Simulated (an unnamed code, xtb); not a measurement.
# CHBCl2: 4 structures ranked

4 gas-phase structures of CHBCl2, found in a search over its isomers (lower ones may exist). Each was relaxed with GFN2-xTB:

A. `ClB=CCl`, a singlet
B. `B=C(Cl)Cl`, a singlet
C. a singlet given by its coordinates
D. a singlet given by its coordinates

C (Å):

```csv
atom,x (Å),y (Å),z (Å)
C,-0.7137,-0.3141,-0.7055
B,-0.4200,-1.0083,0.4576
Cl,0.0215,0.6756,1.0912
Cl,-1.0119,0.6367,-1.9941
H,-0.3637,-2.0009,1.0348
```

Close contacts (Å): C1–B2 1.39, C1–Cl3 2.18, C1–Cl4 1.63, B2–Cl3 1.85, B2–H5 1.15.

D (Å):

```xyz
5

C     0.2232    0.0120   -0.3076
B    -0.5720    1.0478    0.1533
Cl    1.2541   -1.1221   -0.8673
Cl    0.9786    2.0256   -0.1682
H    -1.5699    1.4466    0.5595
```

Close contacts (Å): C1–B2 1.38, C1–Cl3 1.63, C1–Cl4 2.16, B2–Cl4 1.86, B2–H5 1.15.

Task: Make a reasoned guess at their ranking by r2SCAN-D4/def2-SVP//GFN2-xTB single-point energy.

Result: Calculated order at r2SCAN-D4/def2-SVP//GFN2-xTB: A (0.0), C (36.3), D (36.7), B (38.3) kcal/mol. Less than 1 kcal/mol parts C and D, so the order within that pair means little.

Energies above the lowest of each column, in kcal/mol:

```json
{"structure": "A", "GFN2-xTB": "0.0", "HF/STO-3G": "0.0", "r2SCAN-D4/def2-SVP//GFN2-xTB": "0.0"}
{"structure": "C", "GFN2-xTB": "23.8", "HF/STO-3G": "37.7", "r2SCAN-D4/def2-SVP//GFN2-xTB": "36.3"}
{"structure": "D", "GFN2-xTB": "23.8", "HF/STO-3G": "38.0", "r2SCAN-D4/def2-SVP//GFN2-xTB": "36.7"}
{"structure": "B", "GFN2-xTB": "25.2", "HF/STO-3G": "31.1", "r2SCAN-D4/def2-SVP//GFN2-xTB": "38.3"}
```

Every level run on A puts it lowest or level with the lowest. Frequencies (r2SCAN-D4/def2-SVP) were run for A alone.

Over these structures GFN2-xTB departs from r2SCAN-D4/def2-SVP//GFN2-xTB by 4.8 kcal/mol on average once a common shift is removed. The r2SCAN-D4/def2-SVP//GFN2-xTB energy: about 1.8 s on a shared host (unnamed code, xtb 6.7.1).

Hardware for the timed runs behind this: one thread of Arm Neoverse V2. The machines were shared, and the unnamed code was a development build.
